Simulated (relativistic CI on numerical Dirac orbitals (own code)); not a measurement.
Cn103+: sensitivity of the levels to the model

Base calculation: Dirac-Coulomb-Breit CI, orbitals from a KLI potential per configuration, model QED (radiative potential, 1s self-energy scaled to tabulated hydrogen-like ionisation energies up to Z = 110 and extrapolated), unscaled Slater integrals.

Configurations in the expansion (outside the closed core 1s2): 2s2.2p5, 2s.2p6, 2s2.2p4.3s, 2s2.2p4.3p, 2s2.2p4.3d, 2p6.3s, 2s.2p5.3s, 2p6.3p, 2p6.3d, 2s2.2p4.4s, 2s.2p5.3p, 2s2.2p4.4p, 2s2.2p3.3s2, 2s2.2p4.4d, 2s2.2p4.4f, 2s.2p5.3d. Levels of other configurations are missing.

The lowest level and the first level of each name with at least 55 % of one term (blank where a level has no safe partner in the second run):

| Level | Base (eV) | Shift (eV) |
| --- | --- | --- |
| 2s2.2p5 2P°_3/2 | 0.0 | 0.0 |
| 2s2.2p5 2P°_1/2 | 11033.6 | +0.6 |
| 2s.2p6 2S_1/2 | 11925.3 | +0.4 |
| 2s2.2p4.3s 4P_5/2 | 18456.2 | +1.8 |
| 2s2.2p4.3s 2P_3/2 | 18477.8 | -0.1 |
| 2s2.2p4.3s 2S_1/2 | 18583.8 | -7.4 |
| 2s2.2p4.3p 2P°_1/2 | 18831.6 | -4.7 |
| 2s2.2p4.3p 4D°_7/2 | 21879.2 | +1.8 |
| 2s2.2p4.3d 2D_3/2 | 22248.1 | -7.4 |
| 2s2.2p4.3d 4F_9/2 | 22711.6 | +2.5 |
| 2s2.2p4.3d 2P_1/2 | 22739.1 | +0.7 |
| 2s2.2p4.4s 4P_5/2 | 28257.2 | +1.3 |
| 2s2.2p4.4s 2P_3/2 | 28264.3 | +0.7 |
| 2s2.2p4.4s 2S_1/2 | 28380.4 | -7.6 |
| 2s2.2p4.4p 2P°_1/2 | 28479.5 | -6.8 |
| 2s2.2p4.3s 4P_3/2 | 29544.4 | +4.1 |
| 2s2.2p4.3s 2D_5/2 | 29553.6 | -0.1 |
| 2s2.2p4.3s 2P_1/2 | 29561.6 | +2.1 |
| 2s2.2p4.3s 2D_3/2 | 29570.2 | -1.2 |
| 2s2.2p4.4p 4D°_7/2 | 29652.7 | +1.3 |
| 2s2.2p4.4d 2D_3/2 | 29866.3 | -7.5 |
| 2s2.2p4.4d 4F_9/2 | 29998.9 | +1.5 |

At this charge energies of transitions that change n are usually good to better than 1 %, and those within a shell (Δn = 0) to a few per cent.

Problem. One thing was changed in a second run, which moved the levels as shown. Which?
A. configuration mixing switched off
B. Breit term removed
C. QED terms removed
D. valence Slater integrals scaled by 0.9

Solution. D. Valence Slater integrals scaled by 0.9. Scaling acts on the splittings between terms and on the mixing, and leaves the fine structure of pure LS terms nearly alone; in jj coupling it moves the levels of one term differently.

LS names give the leading component of a level, which can be under half, so a name can repeat, a term be missing and a line seem to break the LS rules.

Timing: of two timed runs behind this, the shorter needed 0.44 s of wall time and the longer 0.49 s, on one thread (processor not recorded).
